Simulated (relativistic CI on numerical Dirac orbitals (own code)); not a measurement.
Level scheme of Mc42+

Method of calculation: Dirac-Coulomb-Breit CI, KLI orbitals optimised for each configuration, model QED, unscaled Slater integrals (own radial code, finite nucleus).

Configuration list (outside the closed core [Kr] 4d10 4f14): 5s2 5p6 5d5, 5s2 5p6 5d4 5f, 5s2 5p5 5d6, 5s2 5p6 5d4 5g, 5s2 5p6 5d4 6s, 5s2 5p5 5d5 5f, 5s 5p6 5d6, 5s2 5p6 5d3 5f 6s, 5s2 5p6 5d4 6p, 5s2 5p5 5d5 5g, 5s 5p6 5d5 5f, 5s2 5p6 5d3 6s 6p, 5s2 5p6 5d4 7s, 5s2 5p6 5d3 6s2, 5s2 5p6 5d2 5f 6s2, 5s2 5p6 5d2 5g 6s2, 5s2 5p5 5d3 5f 6s2, 5p6 5d7, 5p5 5d8, 5p5 5d7 5f. Double excitations out of closed p, d and f shells are left out; levels of such configurations are missing from the list, as are those of other unlisted configurations, and high levels can miss mixing partners. These lack a partner that the ground configuration has and come out too high: 5s2 5p5 5d5 5g.

The lowest level is 5s2 5p6 5d5 2D_5/2, with 27 % of that term; Hund's rules for 5s2 5p6 5d5 give 6S with J = 5/2, of which the calculation keeps J, while another term leads.

| No. | Configuration | Term | J | E (cm⁻¹) | % | Landé g | Lifetime (s) |
| --- | --- | --- | --- | --- | --- | --- | --- |
| 1 | 5s2 5p6 5d5 | 2D | 5/2 | 0 | 27 | 1.236 |  |
| 2 | 5s2 5p6 5d5 | 6S | 5/2 | 332259 | 30 | 1.326 | 9.23e-07 |
| 3 | 5s2 5p6 5d5 | 4G | 7/2 | 365036 | 29 | 1.175 | 2.05e-06 |
| 4 | 5s2 5p6 5d5 | 2H | 11/2 | 370950 | 46 | 1.095 |  |
| 5 | 5s2 5p6 5d5 | 4D | 3/2 | 371513 | 38 | 1.125 | 1.00e-06 |
| 6 | 5s2 5p6 5d5 | 2G | 9/2 | 385820 | 37 | 1.132 | 5.34e-04 |
| 7 | 5s2 5p6 5d5 | 2D | 5/2 | 398391 | 40 | 1.124 | 4.95e-05 |
| 8 | 5s2 5p6 5d5 | 2F | 7/2 | 408926 | 40 | 1.059 | 5.72e-05 |
| 9 | 5s2 5p6 5d5 | 2S | 1/2 | 411783 | 36 | 1.711 | 1.52e-04 |
| 10 | 5s2 5p6 5d5 | 2D | 3/2 | 468444 | 66 | 0.807 | 1.18e-05 |
| 11 | 5s2 5p6 5d5 | 6S | 5/2 | 694735 | 39 | 1.348 | 4.91e-07 |
| 12 | 5s2 5p6 5d5 | 4D | 7/2 | 720862 | 52 | 1.213 | 8.36e-07 |
| 13 | 5s2 5p6 5d5 | 4G | 11/2 | 723715 | 51 | 1.098 | 1.25e-06 |
| 14 | 5s2 5p6 5d5 | 4G | 9/2 | 728894 | 65 | 1.147 | 1.25e-06 |
| 15 | 5s2 5p6 5d5 | 2I | 13/2 | 740745 | 99 | 1.072 | 6.30e-06 |
| 16 | 5s2 5p6 5d5 | 4D | 1/2 | 741890 | 79 | 0.418 | 6.66e-07 |
| 17 | 5s2 5p6 5d5 | 2F | 5/2 | 750396 | 42 | 1.018 | 9.07e-07 |
| 18 | 5s2 5p6 5d5 | 4P | 3/2 | 751788 | 54 | 1.162 | 5.18e-07 |
| 19 | 5s2 5p6 5d5 | 2H | 9/2 | 769949 | 51 | 1.110 | 8.18e-07 |
| 20 | 5s2 5p6 5d5 | 2G | 7/2 | 773743 | 60 | 0.988 | 2.56e-06 |
| 21 | 5s2 5p6 5d5 | 2D | 3/2 | 778921 | 81 | 0.871 | 1.93e-06 |
| 22 | 5s2 5p6 5d5 | 4F | 5/2 | 781128 | 66 | 1.056 | 7.49e-07 |
| 23 | 5s2 5p6 5d5 | 4P | 1/2 | 800663 | 51 | 1.745 | 1.08e-06 |
| 24 | 5s2 5p6 5d5 | 2G | 7/2 | 802582 | 49 | 1.032 | 1.54e-06 |
| 25 | 5s2 5p6 5d5 | 2G | 9/2 | 825114 | 81 | 1.103 | 2.90e-06 |
| 26 | 5s2 5p6 5d5 | 2P | 3/2 | 865295 | 74 | 1.183 | 2.72e-06 |
| 27 | 5s2 5p6 5d5 | 2D | 5/2 | 882058 | 82 | 1.182 | 1.70e-06 |
| 28 | 5s2 5p6 5d5 | 4P | 5/2 | 1094487 | 33 | 1.268 | 3.37e-07 |
| 29 | 5s2 5p6 5d5 | 2F | 7/2 | 1122390 | 28 | 1.186 | 4.85e-07 |
| 30 | 5s2 5p6 5d5 | 2H | 11/2 | 1128620 | 53 | 1.080 | 6.34e-07 |
| 31 | 5s2 5p6 5d5 | 4D | 3/2 | 1130836 | 33 | 1.037 | 3.94e-07 |
| 32 | 5s2 5p6 5d5 | 2G | 9/2 | 1145846 | 47 | 1.122 | 6.82e-07 |
| 33 | 5s2 5p6 5d5 | 2D | 5/2 | 1160214 | 54 | 1.113 | 6.29e-07 |
| 34 | 5s2 5p6 5d5 | 2G | 7/2 | 1168434 | 47 | 1.029 | 6.73e-07 |
| 35 | 5s2 5p6 5d5 | 2S | 1/2 | 1184289 | 39 | 1.444 | 6.67e-07 |
| 36 | 5s2 5p6 5d5 | 2D | 3/2 | 1238587 | 73 | 0.847 | 5.48e-07 |
| 37 | 5s2 5p6 5d5 | 2D | 5/2 | 1519612 | 35 | 1.171 | 3.00e-07 |
| 38 | 5d4(3P) 5f | 4G° | 5/2 | 1766238 | 28 | 0.859 | 6.49e-10 |
| 39 | 5p5 5d6(3F) | 4G° | 11/2 | 1789533 | 43 | 1.267 | 6.12e-11 |
| 40 | 5p5 5d6(3P) | 4D° | 7/2 | 1806152 | 30 | 1.255 | 3.32e-11 |
| 41 | 5p5 5d6(1D) | 2D° | 5/2 | 1810801 | 31 | 1.248 | 5.75e-11 |
| 42 | 5p5 5d6(3F) | 4F° | 9/2 | 1824944 | 39 | 1.248 | 5.47e-11 |
| 43 | 5p5 5d6(1D) | 2P° | 1/2 | 1852867 | 42 | 1.115 | 5.70e-11 |
| 44 | 5p5 5d6(3P) | 4D° | 7/2 | 1884887 | 31 | 1.230 | 3.41e-11 |
| 45 | 5p5 5d6(1S) | 2P° | 3/2 | 1914470 | 34 | 1.383 | 1.01e-11 |

Energies count from the lowest computed level; ° marks odd parity; lifetimes are radiative, by E1, M1, E2, M2, E3 decay to levels of this space only; some are left blank where a channel outside the calculation adds to the decay or the decay crosses a small, uncertain gap. Percentages are summed over parent terms; the parents shown are those of the largest component, closed shells are left out there.

The mean weight of the leading LS term, summed over parents, in these 45 levels is 49 %, and that of the leading jj configuration (from the same eigenvectors) 97 %, so jj coupling describes them better and the LS labels are nominal.

At this charge energies of transitions that change n are usually good to better than 1 %, and those within a shell (Δn = 0) to a few per cent.

LS names give the leading component of a level, which can be under half, so a name can repeat, a term be missing and a line seem to break the LS rules.

Time and hardware: the run behind this took 17 s of wall time on one thread of Arm Neoverse V1. The host was shared with other jobs, which can slow a run.
